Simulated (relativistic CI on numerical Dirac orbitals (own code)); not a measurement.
**Line list: Electric-dipole lines, Ac69+**

Calculated at this level of theory: Dirac-Coulomb-Breit CI, KLI orbitals optimised for each configuration, model QED (radiative potential, 1s self-energy scaled to tabulated hydrogen-like ionisation energies), unscaled Slater integrals (own radial code, finite nucleus).

CI space (outside the closed core [Ne]): 3s²3p⁶3d², 3s²3p⁵3d³, 3s3p⁶3d³, 3s²3p⁶3d4s, 3s²3p⁶3d4p, 3s²3p⁶3d4d, 3s²3p⁵3d²4s, 3s²3p⁶3d4f, 3s²3p⁵3d²4p, 3s²3p⁵3d²4d, 3s²3p⁶4s², 3s3p⁶3d²4s, 3s²3p⁶4s4p, 3p⁶3d³4p, 3s3p⁶3d²4p, 3s²3p⁶3d5s, 3s²3p⁶3d5d, 3s²3p⁶3d5g, 3p⁶3d⁴, 3p⁵3d⁵, 3p⁵3d⁴4s, 3p⁶3d³4s, 3p⁵3d³4s², 3s²3p⁶4s4d, 3s²3p⁵4s²4d, 3s²3p⁶4p², 3s²3p⁵4s4p², 3s3p⁶3d4s², 3s3p⁶4s²4p, 3s3p⁶4s²4d. Double excitations out of closed p, d and f shells are left out; levels of such configurations are missing from the list, as are those of other unlisted configurations, and high levels can miss mixing partners. These lack a partner that the ground configuration has and come out too high: 3s²3p⁵3d²4p, 3s²3p⁵3d²4d.

```tsv
λ vac (Å)	Lower	Upper	A (s⁻¹)	E lower (eV)	E upper (eV)
3.4880	3s²3p⁶3d² ³F2 [1]	3s²3p⁵3d²4s ³G°3 [195]	7.66e+13	0.00	3554.62
3.4925	3s²3p⁶3d² ³F3 [3]	3s²3p⁵3d²4s ³G°4 [236]	6.29e+13	175.04	3725.06
3.4984	3s²3p⁶3d² ¹G4 [5]	3s²3p⁵3d²4s ¹H°5 [246]	5.74e+13	192.74	3736.81
9.8292	3s²3p⁶3d² ³F2 [1]	3s²3p⁵3d³ ³D°1 [83]	2.24e+13	0.00	1261.38
9.9175	3s²3p⁶3d² ³F3 [3]	3s²3p⁵3d³ ³F°3 [91]	8.76e+12	175.04	1425.20
9.9345	3s²3p⁶3d² ¹G4 [5]	3s²3p⁵3d³ ¹F°3 [95]	1.73e+13	192.74	1440.76
9.9802	3s²3p⁶3d² ³F3 [3]	3s²3p⁵3d³ ³D°2 [90]	1.69e+13	175.04	1417.35
10.012	3s²3p⁶3d² ¹G4 [5]	3s²3p⁵3d³ ¹G°4 [92]	1.98e+13	192.74	1431.10
10.025	3s²3p⁶3d² ³P2 [4]	3s²3p⁵3d³ ³F°3 [91]	9.57e+12	188.50	1425.20
10.065	3s²3p⁶3d² ³F4 [9]	3s²3p⁵3d³ ³F°4 [110]	1.48e+13	360.23	1592.11
10.067	3s²3p⁶3d² ³F4 [9]	3s²3p⁵3d³ ³G°5 [109]	1.42e+13	360.23	1591.78
10.211	3s²3p⁶3d² ³F2 [1]	3s²3p⁵3d³ ³F°2 [82]	1.24e+13	0.00	1214.22
10.728	3s²3p⁵3d³ ³H°6 [19]	3s3p⁶3d³ ³G5 [120]	1.43e+13	529.31	1685.00
20.757	3s²3p⁶3d² ³F3 [3]	3s²3p⁵3d³ ³F°3 [62]	1.81e+12	175.04	772.34
20.855	3s²3p⁶3d² ¹G4 [5]	3s²3p⁵3d³ ¹F°3 [69]	2.90e+12	192.74	787.26
20.869	3s²3p⁶3d² ³F4 [9]	3s²3p⁵3d³ ³D°3 [79]	3.00e+12	360.23	954.34
21.134	3s²3p⁶3d² ³F2 [1]	3s²3p⁵3d³ ³F°2 [33]	2.48e+12	0.00	586.66
21.223	3s²3p⁶3d² ¹G4 [5]	3s²3p⁵3d³ ¹G°4 [65]	2.83e+12	192.74	776.94
21.246	3s²3p⁶3d² ³F2 [1]	3s²3p⁵3d³ ³G°3 [32]	1.89e+12	0.00	583.57
21.480	3s²3p⁶3d² ³F4 [9]	3s²3p⁵3d³ ³F°4 [77]	2.53e+12	360.23	937.42
```

Terms are leading LS components. Brackets give the number of a level in order of energy, since labels repeat. The list gives strong lines, with weight on those to low levels, without lines whose two gauges differ by over a factor of 2.5, among the lowest 400 of 2053 levels, so that lines to higher ones, which can be the strongest, are missing. Levels whose partners in the same complex of configurations lie outside the list can be far off, and so can their lines. Rates are taken at the computed energies, electric ones in the length gauge.

At this charge energies of transitions that change n are usually good to better than 1 %, and those within a shell (Δn = 0) to a few per cent.

LS names give the leading component of a level, which can be under half, so a name can repeat, a term be missing and a line seem to break the LS rules.

Cost: the calculation behind this needed 2.9 s of wall time on one thread of AMD EPYC 7B13 (Zen 3). The host was shared, so the time is rough.
